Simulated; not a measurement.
Calculated with an electronic-structure code (gas phase, PBE0-D4/def2-TZVP geometries, no zero-point term in ΔE). CBS: MP2 limit from def2 TZ/QZ plus the TZ coupled-cluster correction, frozen cores. This one scheme is used for every species. DFT in def2-TZVPP. def2 core potentials past Kr. For Te outer-core shells are correlated without core-valence functions, which leaves a few kJ/mol of doubt a bond. Each species was taken in one conformer, which may not be the lowest. Close contacts that the SMILES don't draw, and that count in the energies: Te···B 2.46 Å in `BC[Te][SiH3]`.

`BC[Te][SiH3]` + `C=C` → `C=C[Te][SiH3]` + `BC`  (formal exchange of groups at a Te–C bond)

```tsv
level	ΔE (kJ/mol)
B2PLYP	35.4
HF/def2-SVP	10.8
```

(1) What does CCSD(T)/CBS give? (An estimate is asked.)

Largest T1 diagnostic among the species: 0.012.

Results:

(1) The program gave: +44.6 kJ/mol. The listed levels differ from it by -9.2, -33.8 kJ/mol.

From BLYP to BHLYP (50 % exact exchange), in def2-TZVPP and without D4, ΔE moves by −4.4 kJ/mol. At CCSD(T), def2-SVP lies −7.8 kJ/mol from the extrapolated value and def2-TZVPP −2.4 kJ/mol. Leaving LDA and LC-ωPBE aside and taking each functional with its dispersion term where it has one, the values, not all of them listed here, spread over 16.0 kJ/mol, from CAM-B3LYP-D4 to PBE-D4. LDA lies +8.8 kJ/mol from PBE without D4.

CCSD(T)/CBS has its own doubt, a few kJ/mol and more with outer-core shells, so smaller differences from it don't rank the levels.

Wall-clock times of runs on species here (6 to 11 atoms): PBE-D4/def2-TZVPP single point (4 runs), 0.65 to 2.2 s each; CAM-B3LYP-D4/def2-TZVPP single point (4 runs), 0.75 to 3.1 s each; B3LYP-D4/def2-TZVPP single point (4 runs), 0.85 to 4.3 s each; PBE0-D4/def2-TZVP vibrational analysis (4 runs), 12 s to 2.2 min each. They ran on 2 to 4 threads of AMD EPYC 7R13 or Arm Neoverse V2 (where recorded). Some hosts were shared, so the times are rough. The program was a development build.
